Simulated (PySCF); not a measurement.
A structure optimised at r2SCAN-D4/def2-SVP, used in a PySCF frequency run:

```xyz
10

Au     0.0863    -4.4066    -0.0002
S     -1.0559    -2.4570    -0.0032
Si     0.5650    -1.0359     0.0037
Si    -0.5650     1.0359     0.0037
S      1.0559     2.4570    -0.0032
Au    -0.0863     4.4066    -0.0002
H      1.4370    -1.1337    -1.2060
H      1.4302    -1.1376     1.2180
H     -1.4302     1.1376     1.2180
H     -1.4370     1.1337    -1.2060
```
Charge 0, spin multiplicity 1.

Write its SMILES, formula and point group.

[Au][S][SiH2][SiH2][S][Au], Au2H4S2Si2, C2 for these coordinates (very nearly C2h: the heavy atoms are almost coplanar, and the small departure may only reflect how tightly the structure was optimised)

What are its rotational constants (standard atomic weights)?

4.7456, 0.062331, 0.061612 GHz
